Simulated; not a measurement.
The numbers below are computed, except where a source is named.
Task: Pa+, configuration [Rn] 5f2 7s2. Level of theory: scalar-relativistic Kohn-Sham, r2SCAN, spin-polarised, spherical densities, finite nucleus; open shells are filled with parallel spins first (spin-orbit coupling, left out, can overturn this in heavy ions); meta-GGA in the generalised Kohn-Sham scheme; Fermi nuclear charge, rms radius 5.6995 fm (a radial shooting solver on a logarithmic mesh with Libxc functionals). Some entries of the table are withheld. Estimate them.

orbital,occ.,eigenvalue (hartree),r(max) (bohr)
1s down,1,-4153.579,0.008288
1s up,1,-4153.579,0.008288
2s down,1,-774.9403,0.04911
2s up,1,-774.9400,0.04911
2p down,3,-646.5175,0.04184
2p up,3,-646.5173,0.04184
3s up,1,-195.6450,0.1388
3s down,1,-195.6369,0.1388
3p up,3,-159.7574,0.1413
3p down,3,-159.7490,0.1413
3d up,5,-127.9330,0.1156
3d down,5,-127.9267,0.1156
4s up,1,-49.99217,0.3096
4s down,1,-49.98803,0.3096
4p up,3,-38.21889,0.3301
4p down,3,-38.21601,0.3301
4d up,5,-26.09960,0.3335
4d down,5,-26.09621,0.3335
4f up,7,-13.21024,0.2914
4f down,7,-13.20329,0.2915
5s up,1,-11.26026,0.6477
5s down,1,-11.23601,0.6471
5p up,3,-7.66236,0.7183
5p down,3,-7.62689,0.7175
5d up,5,-3.77936,0.8150
5d down,5,-3.73106,0.8137
6s up,1,(1),1.388
6s down,1,(2),1.391
6p up,3,-1.13116,1.647
6p down,3,-1.09415,1.653
7s up,1,-0.36308,(3)
5f up,2,-0.36174,(4)
7s down,1,-0.35303,(5)
5f down,0,-0.30833,(6)

Result: 
(1) 6s up eigenvalue (hartree): -2.00924
(2) 6s down eigenvalue (hartree): -1.96077
(3) 7s up r(max) (bohr): 3.393
(4) 5f up r(max) (bohr): 1.110
(5) 7s down r(max) (bohr): 3.456
(6) 5f down r(max) (bohr): 1.109

Cost: the calculation behind this took 0.27 s of wall time on one thread (processor not recorded).
